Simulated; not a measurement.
The nobelium ion No3+, configuration [Rn] 5f13.

Calculated with a radial shooting solver on a logarithmic mesh with Libxc functionals: scalar-relativistic Kohn-Sham, RPBE, spin-polarised, spherical densities, point nucleus; open shells are filled with parallel spins first (spin-orbit coupling, left out, can overturn this in heavy ions).

Energy parts (eV):
| part | energy |
|---|---|
| total | -995711.43 |
| kinetic | 1239434.29 |
| electron-nucleus | -2581387.39 |
| Hartree | 361813.46 |
| exchange-correlation | -15571.79 |

Orbitals (lengths in bohr, moments of r in powers of bohr):
1s up: occ. 1; eigenvalue (eV) -150511.6; <r^2> 0.0001914; <r^4> 1.093e-07
1s down: occ. 1; eigenvalue (eV) -150511.6; <r^2> 0.0001914; <r^4> 1.093e-07
2s up: occ. 1; eigenvalue (eV) -29348.11; <r^2> 0.002822; <r^4> 0.00001417
2s down: occ. 1; eigenvalue (eV) -29348.10; <r^2> 0.002822; <r^4> 0.00001417
2p up: occ. 3; eigenvalue (eV) -23284.52; <r^2> 0.002707; <r^4> 0.00001473
2p down: occ. 3; eigenvalue (eV) -23284.52; <r^2> 0.002707; <r^4> 0.00001473
3s up: occ. 1; eigenvalue (eV) -7664.455; <r^2> 0.01817; <r^4> 0.0004996
3s down: occ. 1; eigenvalue (eV) -7664.295; <r^2> 0.01817; <r^4> 0.0004996
3p up: occ. 3; eigenvalue (eV) -6022.370; <r^2> 0.02052; <r^4> 0.0006589
3p down: occ. 3; eigenvalue (eV) -6022.197; <r^2> 0.02052; <r^4> 0.0006589
3d up: occ. 5; eigenvalue (eV) -4838.906; <r^2> 0.01727; <r^4> 0.0005179
3d down: occ. 5; eigenvalue (eV) -4838.769; <r^2> 0.01727; <r^4> 0.0005179
4s up: occ. 1; eigenvalue (eV) -2085.402; <r^2> 0.08211; <r^4> 0.009607
4s down: occ. 1; eigenvalue (eV) -2085.301; <r^2> 0.08211; <r^4> 0.009607
4p up: occ. 3; eigenvalue (eV) -1552.497; <r^2> 0.09938; <r^4> 0.01430
4p down: occ. 3; eigenvalue (eV) -1552.417; <r^2> 0.09938; <r^4> 0.01430
4d up: occ. 5; eigenvalue (eV) -1101.373; <r^2> 0.1073; <r^4> 0.01751
4d down: occ. 5; eigenvalue (eV) -1101.281; <r^2> 0.1073; <r^4> 0.01750
4f up: occ. 7; eigenvalue (eV) -651.1023; <r^2> 0.1005; <r^4> 0.01737
4f down: occ. 7; eigenvalue (eV) -650.9516; <r^2> 0.1005; <r^4> 0.01737
5s up: occ. 1; eigenvalue (eV) -506.0870; <r^2> 0.3316; <r^4> 0.1532
5s down: occ. 1; eigenvalue (eV) -505.6306; <r^2> 0.3314; <r^4> 0.1530
5p up: occ. 3; eigenvalue (eV) -334.5879; <r^2> 0.4329; <r^4> 0.2658
5p down: occ. 3; eigenvalue (eV) -334.0102; <r^2> 0.4326; <r^4> 0.2656
5d up: occ. 5; eigenvalue (eV) -178.6337; <r^2> 0.5802; <r^4> 0.5044
5d down: occ. 5; eigenvalue (eV) -177.9807; <r^2> 0.5800; <r^4> 0.5044
5f up: occ. 7; eigenvalue (eV) -36.9178; <r^2> 1.220; <r^4> 3.007
5f down: occ. 6; eigenvalue (eV) -36.3012; <r^2> 1.230; <r^4> 3.078
6s up: occ. 1; eigenvalue (eV) -94.6365; <r^2> 1.579; <r^4> 3.577
6s down: occ. 1; eigenvalue (eV) -94.1038; <r^2> 1.584; <r^4> 3.600
6p up: occ. 3; eigenvalue (eV) -54.7148; <r^2> 2.537; <r^4> 9.587
6p down: occ. 3; eigenvalue (eV) -54.3568; <r^2> 2.550; <r^4> 9.695

The highest occupied level is 5f down at -36.301 eV. Spin moment in Bohr magnetons: 1. The density falls to 0.001 e/bohr^3 at r = 3.25 bohr. For comparison, the ionisation energy in NIST's Atomic Spectra Database is 41.5 eV (semi-empirical). In exact Kohn-Sham theory the highest level is minus the ionisation energy, but local and semilocal functionals leave it too shallow, through self-interaction and a potential that decays too fast; potentials with the right tail come closer. Summed over all electrons, <r^2> = 47.00 bohr^2, which gives a Langevin (diamagnetic) susceptibility term of -37.2 x 10^-6 cm^3/mol.

Run time: the calculation behind this needed 0.53 s of wall time on one thread (processor not recorded).
